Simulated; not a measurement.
All-electron atom: Po in [Hg] 6p4 (the NIST ground configuration).

Method: scalar-relativistic Kohn-Sham, exchange-only B88, spin-polarised, spherical densities, point nucleus; open shells are filled with parallel spins first (spin-orbit coupling, left out, can overturn this in heavy ions); computed with a radial shooting solver on a logarithmic mesh with Libxc functionals.

Energy parts (eV):
| part | energy |
|---|---|
| total | -603801.02 |
| kinetic | 687849.93 |
| electron-nucleus | -1511712.01 |
| Hartree | 230926.32 |
| exchange | -10865.26 |

Orbitals (lengths in bohr, moments of r in powers of bohr; r(90%) holds 90 % of the orbital's charge):
| orbital | occ. | eigenvalue (eV) | r(90%) | <r> | <r^4> | <1/r> |
|---|---|---|---|---|---|---|
| 1s up | 1 | -93297.98 | 0.0285 | 0.01553 | 3.127e-07 | 105.4 |
| 1s down | 1 | -93297.95 | 0.0285 | 0.01553 | 3.127e-07 | 105.4 |
| 2s up | 1 | -16837.50 | 0.102 | 0.06535 | 0.00004469 | 24.76 |
| 2s down | 1 | -16837.49 | 0.102 | 0.06535 | 0.00004469 | 24.76 |
| 2p up | 3 | -14358.00 | 0.0974 | 0.05967 | 0.00003776 | 21.54 |
| 2p down | 3 | -14357.99 | 0.0974 | 0.05967 | 0.00003776 | 21.54 |
| 3s up | 1 | -4085.305 | 0.247 | 0.1687 | 0.001597 | 9.169 |
| 3s down | 1 | -4085.290 | 0.247 | 0.1687 | 0.001597 | 9.169 |
| 3p up | 3 | -3379.721 | 0.256 | 0.1711 | 0.001804 | 8.241 |
| 3p down | 3 | -3379.703 | 0.256 | 0.1711 | 0.001804 | 8.241 |
| 3d up | 5 | -2683.212 | 0.240 | 0.1551 | 0.001385 | 7.719 |
| 3d down | 5 | -2683.196 | 0.240 | 0.1551 | 0.001385 | 7.719 |
| 4s up | 1 | -948.9173 | 0.530 | 0.3700 | 0.03429 | 3.961 |
| 4s down | 1 | -948.8896 | 0.530 | 0.3700 | 0.03429 | 3.961 |
| 4p up | 3 | -717.8765 | 0.572 | 0.3954 | 0.04636 | 3.546 |
| 4p down | 3 | -717.8467 | 0.572 | 0.3954 | 0.04635 | 3.546 |
| 4d up | 5 | -457.5872 | 0.616 | 0.4143 | 0.06132 | 3.193 |
| 4d down | 5 | -457.5536 | 0.616 | 0.4143 | 0.06131 | 3.193 |
| 4f up | 7 | -171.8381 | 0.677 | 0.4291 | 0.09155 | 2.814 |
| 4f down | 7 | -171.8001 | 0.677 | 0.4291 | 0.09152 | 2.814 |
| 5s up | 1 | -170.7582 | 1.15 | 0.8090 | 0.7669 | 1.694 |
| 5s down | 1 | -170.6780 | 1.15 | 0.8090 | 0.7663 | 1.694 |
| 5p up | 3 | -104.9914 | 1.32 | 0.9211 | 1.345 | 1.454 |
| 5p down | 3 | -104.9080 | 1.32 | 0.9206 | 1.338 | 1.454 |
| 5d up | 5 | -32.1493 | 1.77 | 1.180 | 4.305 | 1.114 |
| 5d down | 5 | -31.9048 | 1.75 | 1.173 | 4.140 | 1.119 |
| 6s up | 1 | -16.5315 | 3.01 | 2.068 | 35.94 | 0.6216 |
| 6s down | 1 | -15.2860 | 2.99 | 2.047 | 34.96 | 0.6305 |
| 6p up | 3 | -5.4185 | 4.29 | 2.841 | 148.6 | 0.4473 |
| 6p down | 1 | -3.9696 | 4.49 | 2.921 | 184.3 | 0.4410 |

The highest occupied level is 6p down at -3.970 eV. Spin moment in Bohr magnetons: 2.

The run behind this took 0.26 s on one thread (processor not recorded).
